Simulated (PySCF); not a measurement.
## Electron correlation in Db(70+) (dubnium, charge +70)

[Ar] 3d10 4s2 4p5, 2P determinant. Computed with PySCF 2.14 in an uncontracted even-tempered set (17 s from 12 bohr⁻², ratio 2.5; 14 p from 16 bohr⁻², ratio 2.5; 7 d from 29 bohr⁻², ratio 2.5; 4 f from 78 bohr⁻², ratio 2.7; 4 g from 120 bohr⁻², ratio 2.7), with scalar relativity by spin-free X2C-1e. Frozen: [Ne]; 25 electrons correlated; the 26 highest virtual orbitals of each spin left out.

| level | correlation energy (mhartree) |
| --- | --- |
| CCSD | -1282.4 |
| (T) | -1.32 |
| CCSD(T) | -1283.7 |

Diagnostics: T1 = 0.00024, D1 = 0.0015, largest double amplitude 0.013.

Q: Is a single reference adequate?

A: Yes, within this model without spin-orbit coupling: T1 lies below 0.03 and no double amplitude reaches 0.07.

At this charge the one-electron X2C treatment keeps the bare 1/r₁₂, with no two-electron picture change or Breit term. The effect here is smaller than on the frozen 1s shell; and a scalar Hamiltonian misses the large spin-orbit splitting of the p shells, which matters for ns² → np² pairs.

Cost: the PySCF run behind this took 8.4 min of wall time on 2 threads of Arm Neoverse V2. The host was shared, so the time is rough. Work shared with other runs, such as the integrals, isn't counted.
